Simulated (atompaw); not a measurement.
## Pseudopotential generation for vanadium (V): PAW (atompaw), PBE, scalar-relativistic.

V, PAW, made with atompaw 4.2.0.5 (PBE, scalar-relativistic). Core [Ar], reference 3d3 4s0.5 4p0 (charge +1.5). Waves: 4s (bound): rc 3.00 bohr; 4s channel at -0.7 Ry: rc 3.00 bohr; 4p (bound, empty): rc 3.00 bohr; 4p channel at -0.05 Ry: rc 3.00 bohr; 3d (bound): rc 1.40 bohr; 3d channel at -0.7 Ry: rc 1.40 bohr. Local part: bessel scheme, radius 2.70 bohr. Core correction: smooth core density matched at 2.80 bohr. Augmentation charge: sinc compensation charge, radius 2.25 bohr; PAW radius 3.00 bohr; waves and projectors: custom rrkj gramschmidtortho.

(1) Estimate the cutoffs (Ry, on a coarse ladder) from which the occupation-weighted sum of valence levels, in a spherical-Bessel basis at the reference potential, stays within 10 and 1 mRy of its value at 400 Ry.

(2) What does a ghost test show?

(3) Is the overlap operator S = 1 + Σ q|β⟩⟨β| positive definite (Bessel basis up to 400 Ry)?

(4) Which valence shell sets the plane-wave cutoff?

Answers

(1) 50 Ry and 80 Ry.

(2) No extra level below or beside the all-electron valence levels (s, p, d, f tested).

(3) Yes: its lowest eigenvalue is 0.41 (s channel).

(4) 3d: its level needs 55 Ry to come within 1 mRy, against 6 Ry for 4s.

The atompaw run behind this took 1.5 s of wall time on one thread (processor not recorded).
